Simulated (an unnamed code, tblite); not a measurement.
B2H6-nXn: gap (eV) at several levels, gas phase, relaxed structures; the unnamed code, xTB through tblite. The structures are stationary points that may keep the symmetry of their start.

```csv
species,state,geometry,GFN1-xTB,GFN2-xTB,PBE-D4/def2-SVP,PBE-D4/def2-TZVP,r2SCAN-D4/def2-TZVP,PBE0-D4/def2-TZVP
diborane tri F (B2H3F3),singlet,r2SCAN-D4/def2-SVP,7.58,6.45,7.71,7.69,8.50,10.40
diborane mono F (B2H5F),singlet,PBE-D4/def2-TZVP,6.68,5.88,6.60,6.61,7.33,9.14
"diborane 1,2-di F (B2H4F2)",singlet,B3LYP-D4/def2-TZVP,6.92,5.93,6.85,6.84,7.57,9.47
"diborane 1,1-di Cl (B2H4Cl2)",singlet,PBE0-D4/def2-SVP,6.24,5.10,5.49,5.45,6.08,7.79
"diborane 1,1-di F (B2H4F2)",singlet,PBE-D4/def2-TZVP,7.39,6.43,7.57,7.58,8.36,10.10
"diborane 1,2-di Cl (B2H4Cl2)",singlet,PBE0-D4/def2-SVP,5.75,4.55,5.31,5.28,5.88,7.61
diborane tri Cl (B2H3Cl3),singlet,r2SCAN-D4/def2-SVP,5.75,4.43,5.43,5.35,5.95,7.65
B2H6,singlet,PBE-D4/def2-TZVP,6.22,5.75,5.77,5.81,6.50,8.23
diborane mono Cl (B2H5Cl),singlet,PBE-D4/def2-TZVP,5.95,4.87,5.30,5.34,5.98,7.70
diborane mono Me (CH8B2),singlet,r2SCAN-D4/def2-TZVP,6.34,5.84,6.00,6.03,6.70,8.44
diborane mono OMe (CH8B2O),singlet,r2SCAN-D4/def2-SVP,6.97,6.26,6.30,6.26,6.88,8.69
"diborane 1,2-di Me (C2H10B2)",singlet,B3LYP-D4/def2-SVP,6.33,5.80,6.07,6.09,6.75,8.49
"diborane 1,1-di Me (C2H10B2)",singlet,PBE0-D4/def2-SVP,6.44,5.82,6.13,6.14,6.80,8.52
diborane mono Et (C2H10B2),singlet,PBE-D4/def2-SVP,6.20,5.58,5.74,5.75,6.38,8.12
```

Over the 14 species that have every level, the mean is 6.48 at GFN1-xTB, 5.62 at GFN2-xTB, 6.16 at PBE-D4/def2-SVP, 6.16 at PBE-D4/def2-TZVP, 6.83 at r2SCAN-D4/def2-TZVP, 8.60 at PBE0-D4/def2-TZVP. Orbital gaps grow with the share of exact exchange and aren't one observable across functionals.

Cost: 252 timed runs behind this (inputs of 8 to 14 atoms), on 1 to 4 threads of various Arm Neoverse and Intel Xeon processors. Of these: PBE0-D4/def2-SVP relaxation in the unnamed code (3 runs), 6 to 22 s each on 4 threads. The hosts were shared, and the unnamed code was a development build.
